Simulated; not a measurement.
One geometry of MoCp(NO)2H (C5H6MoN2O2), several levels of theory.

```yaml
crystal:
  periodic: [false, false, false]
  atoms:
    - {symbol: Mo, position_ang: [0.014713, 0.018136, -0.875232]}
    - {symbol: C, position_ang: [-1.273535, 0.084849, 1.120042]}
    - {symbol: C, position_ang: [-0.237755, 1.057961, 1.221887]}
    - {symbol: C, position_ang: [1.007563, 0.373918, 1.229422]}
    - {symbol: C, position_ang: [0.742529, -1.022927, 1.132901]}
    - {symbol: C, position_ang: [-0.664754, -1.196875, 1.064646]}
    - {symbol: H, position_ang: [-2.343829, 0.286321, 1.096609]}
    - {symbol: H, position_ang: [-0.377290, 2.135870, 1.295528]}
    - {symbol: H, position_ang: [1.991409, 0.834685, 1.310091]}
    - {symbol: H, position_ang: [1.487027, -1.818087, 1.121061]}
    - {symbol: H, position_ang: [-1.187142, -2.148486, 0.987937]}
    - {symbol: N, position_ang: [1.445101, -0.132547, -1.976336]}
    - {symbol: O, position_ang: [2.411345, -0.212255, -2.615269]}
    - {symbol: N, position_ang: [-0.849803, 1.155728, -1.988629]}
    - {symbol: O, position_ang: [-1.414739, 1.936867, -2.635811]}
    - {symbol: H, position_ang: [-0.750832, -1.353171, -1.488857]}
basis:
  gaussian: {orbitals: def2-TZVP, initial_orbitals: start.molden}
correlation: {method: mp2}
scf: {omitted_lower_state_checks: [starts]}
output: {orbitals: {seedname: orbitals}}
```

The file start.molden holds the orbitals of an earlier run on this structure, at another level or in another basis.

```sh
$ dft run in.yaml --threads 4 --pin off --events-out ev --progress --plain --max-ram 4787MiB
```

Shortened log:

```
Functional definition: HF
2464 factors; integrals over basis functions are off by at most 1.1e-3 eV
mean field evaluation 1: about -14119.9033 eV, gradient 3.6e1 eV
mean field evaluation 2: about -14121.6794 eV, gradient 2.2e0 eV
mean field evaluation 4: about -14122.6774 eV, gradient 2.4e0 eV
mean field evaluation 8: about -14122.6906 eV, gradient 4.5e-4 eV
mean field -14122.69056761 eV, -518.9993056564 hartree, gradient 6.4e-6 eV, S^2 0.000000; 0 other end points of the search recorded, 0 dependent functions left out; unrestricted orbitals would lower it
mean field evaluation 16: about -14123.7198 eV, gradient 2.7e0 eV
unrestricted determinant -14123.84035698 eV, -519.0415596361 hartree, S^2 1.9700
9 core orbitals not correlated: weight in the atoms' cores, before any rotation towards them, 1.000 or more for the frozen orbitals, at most 0.000 for the correlated occupied ones
reference -14122.69056761 eV, -518.9993056564 hartree; 31, 31 occupied and 315, 315 virtual orbitals, 2464 factors
second order -61.98495459 eV of doubles, -0.00000000 eV of singles
Total energy: -14184.67552221 eV, -521.2772107228 hartree
Checks for a lower state left out: starts
```

It took 46 s on 4 threads of Arm Neoverse V2 on a shared host, peak host memory 1.8 GiB.

As the first input, with `hamiltonian: {xc: pbe, dispersion: d4}` and without the key `correlation` (abridged; 7 s):

```
Functional definition: PBE
mean field -14204.96310834 eV, -522.0227657616 hartree, gradient 1.8e-5 eV, S^2 0.000000
Total energy: -14205.49744028 eV, -522.0424020984 hartree
Checks for a lower state left out: starts
```

The first input with `hamiltonian: {xc: pbe}`, `correlation: {method: rpa}` and without the key `output` (abridged; 25 s):

```
Functional definition: PBE
mean field -14204.96301475 eV, -522.0227623222 hartree, gradient 2.6e-6 eV, S^2 0.000000
9 core orbitals not correlated: weight in the atoms' cores, before any rotation towards them, 1.000 or more for the frozen orbitals, at most 0.000 for the correlated occupied ones
Total energy: -14208.17951970 eV, -522.1409666990 hartree
Checks for a lower state left out: starts
```

The first input with `hamiltonian: {xc: pbe0, dispersion: d4}`, `output: {forces: true, orbitals: {seedname: orbitals}}` and without the key `correlation` (abridged; 18 s):

```
Functional definition: PBE0
mean field -14202.83979532 eV, -521.9447354475 hartree, gradient 1.4e-5 eV, S^2 0.000000
Total energy: -14203.29722697 eV, -521.9615457505 hartree
Atom 0 force    -0.000697    -0.001531    -0.091646 eV/Å
Atom 1 force    -0.072588     0.001828     0.027154 eV/Å
Atom 2 force    -0.001289     0.055516     0.013788 eV/Å
Atom 3 force     0.046880     0.027709     0.014882 eV/Å
Atom 4 force     0.042501    -0.059234     0.027931 eV/Å
Atom 5 force    -0.021439    -0.035286    -0.016800 eV/Å
Atom 6 force     0.346571    -0.060784    -0.009045 eV/Å
Atom 7 force     0.045814    -0.342484    -0.042829 eV/Å
Atom 8 force    -0.313140    -0.145973    -0.044787 eV/Å
Atom 9 force    -0.237642     0.258887    -0.013216 eV/Å
Atom 10 force     0.171383     0.312056     0.001936 eV/Å
Atom 11 force    -0.004808     0.032814     0.013121 eV/Å
Atom 12 force    -0.084244     0.007025     0.043191 eV/Å
Atom 13 force     0.032916     0.011548     0.013269 eV/Å
Atom 14 force     0.046279    -0.067283     0.042890 eV/Å
Atom 15 force     0.003502     0.005192     0.020161 eV/Å
Dipole moment:    -0.005848    -0.003232     0.760843 e Å
Checks for a lower state left out: starts
```

The first input with `hamiltonian: {xc: {name: BLYP}, dispersion: d4}` and without the key `correlation` (abridged; 7 s):

```
Functional definition: BLYP
mean field -14213.90736732 eV, -522.3514612165 hartree, gradient 2.2e-5 eV, S^2 0.000000
Total energy: -14215.05235198 eV, -522.3935386268 hartree
Checks for a lower state left out: starts
```

The first input with `hamiltonian: {xc: {name: CAM-B3LYP}, dispersion: d4}` and without the key `correlation` (abridged; 15 s):

```
Functional definition: CAM-B3LYP
mean field -14209.40336916 eV, -522.1859423372 hartree, gradient 1.9e-5 eV, S^2 0.000000
Total energy: -14209.87142405 eV, -522.2031430370 hartree
Checks for a lower state left out: starts
```

First input, but with `gaussian: {orbitals: def2-SVP, initial_orbitals: start.molden}`, `correlation: {method: ccsd_t}` (abridged; 5.2 min):

```
Functional definition: HF
mean field evaluation 16: about -14090.3789 eV, gradient 2.1e1 eV
mean field -14107.52322590 eV, -518.4419161291 hartree, gradient 2.5e-6 eV, S^2 0.000000; unrestricted orbitals would lower it
mean field evaluation 32: about -14107.0978 eV, gradient 3.4e0 eV
mean field evaluation 64: about -14107.6512 eV, gradient 9.9e-1 eV
mean field evaluation 96: about -14108.0506 eV, gradient 3.3e-1 eV
unrestricted determinant -14108.70844640 eV, -518.4854721791 hartree, S^2 1.9851
9 core orbitals not correlated: weight in the atoms' cores, before any rotation towards them, 1.000 or more for the frozen orbitals, at most 0.000 for the correlated occupied ones
second order -51.64556586 eV of doubles, -0.00000000 eV of singles
cycle   1  -46.06264910 eV  change     5.6e0 eV  update   3.9e-1
cycle   2  -49.02231499 eV  change    -3.0e0 eV  update   2.5e-1
cycle   3  -49.69040933 eV  change   -6.7e-1 eV  update   7.8e-2
cycle   4  -49.84301156 eV  change   -1.5e-1 eV  update   4.2e-2
cycle   5  -49.77398216 eV  change    6.9e-2 eV  update   1.7e-2
cycle   6  -49.77029987 eV  change    3.7e-3 eV  update   9.6e-3
cycle   7  -49.76338150 eV  change    6.9e-3 eV  update   3.0e-3
cycle   8  -49.76133285 eV  change    2.0e-3 eV  update   1.6e-3
cycle   9  -49.76184576 eV  change   -5.1e-4 eV  update   5.0e-4
cycle  10  -49.76287397 eV  change   -1.0e-3 eV  update   2.4e-4
cycle  11  -49.76246354 eV  change    4.1e-4 eV  update   1.6e-4
cycle  12  -49.76236862 eV  change    9.5e-5 eV  update   1.2e-4
cycle  13  -49.76252026 eV  change   -1.5e-4 eV  update   6.9e-5
cycle  14  -49.76238496 eV  change    1.4e-4 eV  update   4.4e-5
cycle  15  -49.76255967 eV  change   -1.7e-4 eV  update   2.2e-5
cycle  16  -49.76255937 eV  change    3.0e-7 eV  update   1.2e-5
perturbative correction -2.95237522 eV, -0.1084977881 hartree
Total energy: -14160.23816049 eV, -520.3791542437 hartree
Checks for a lower state left out: starts
```

Geometry: PBE0-D4/def2-SVP.

In the def2 sets Mo takes a core potential; there is no spin–orbit coupling. Correlated methods freeze 9 core orbitals; core or outer-core shells of Mo are correlated, in sets that lack core-valence functions. At MP2/def2-TZVP, CCSD(T)/def2-SVP the restricted singlet (for correlated methods, its reference) is unstable: a solution with broken spin symmetry lies lower.
